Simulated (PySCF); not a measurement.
NMR parameters of InCl2Ph

InCl2Ph, C6H5Cl2In, point group C1.

Geometry (Å), atoms numbered from 1 in this order:
```xyz
14

In    1.4616    2.3405    0.1140
Cl    3.7898    2.4339    0.3711
Cl    0.5782    4.5091    0.0476
C     0.3267    0.5399    0.0101
C     0.0302   -0.1556    1.1894
C    -0.7053   -1.3398    1.1409
C    -1.1421   -1.8408   -0.0840
C    -0.8496   -1.1537   -1.2608
C    -0.1222    0.0357   -1.2168
H     0.3658    0.2157    2.1622
H    -0.9353   -1.8725    2.0669
H    -1.7146   -2.7705   -0.1209
H    -1.1916   -1.5443   -2.2226
H     0.0889    0.5585   -2.1539
```

GIAO calculations in PySCF on the PBE0-D3(BJ)/def2-SVP structure: isolated species, scalar relativity only through the core potential, equivalent atoms averaged; basis pcSseg-1 (def2-TZVP on In).

Task: Give the isotropic shieldings (ppm) with KT2, PBE0.

Result: 
```tsv
atoms	environment	KT2	PBE0
Cl2/Cl3	chlorine bonded to In	812	878
C4	carbon bonded to 2 C, In	42.2	36.6
C5/C9	carbon bonded to 2 C, H	53.6	44.0
C7	carbon bonded to 2 C, H	56.9	47.5
C6/C8	carbon bonded to 2 C, H	57.3	48.4
H12	hydrogen on a carbon bonded to 2 C	23.88	23.63
H11/H13	hydrogen on a carbon bonded to 2 C	23.93	23.69
H10/H14	hydrogen on a carbon bonded to 2 C	24.07	23.85
HOMO–LUMO gap (eV)	–	4.12	6.09
```

Task: And the chemical shifts, against references computed in the same way?

Result: 
| atoms | nucleus, reference | KT2 | PBE0 |
| --- | --- | --- | --- |
| Cl2/Cl3 | ³⁵Cl, HCl | 131 | 65 |
| C4 | ¹³C, TMS | 141.0 | 147.8 |
| C5/C9 | ¹³C, TMS | 129.6 | 140.4 |
| C7 | ¹³C, TMS | 126.3 | 137.0 |
| C6/C8 | ¹³C, TMS | 125.9 | 136.0 |
| H12 | ¹H, TMS | 7.29 | 7.64 |
| H11/H13 | ¹H, TMS | 7.25 | 7.58 |
| H10/H14 | ¹H, TMS | 7.11 | 7.42 |

Task: Which part of the shielding of Cl2/Cl3 depends on the functional?

Result: Diamagnetic: KT2 1149, PBE0 1147 ppm; paramagnetic: KT2 -337, PBE0 -269 ppm. The diamagnetic part, set mainly by inner electrons, hardly moves; the paramagnetic part goes with low-lying magnetically allowed excitations and carries the spread.

In is described by an effective core potential, so it has no shielding of its own here; spin–orbit effects on the atoms bonded to it, which can be large, are absent, and the values of these neighbours are rough.

Wall time of the runs with 14 atoms in the input: PBE0/pcSseg-1 In:def2-TZVP NMR shielding, 45 s; KT2/pcSseg-1 In:def2-TZVP NMR shielding, 47 s. They ran on one thread of Arm Neoverse V2. The times give a sense of scale, and aren't a controlled comparison. The hosts were shared, so the times are rough.
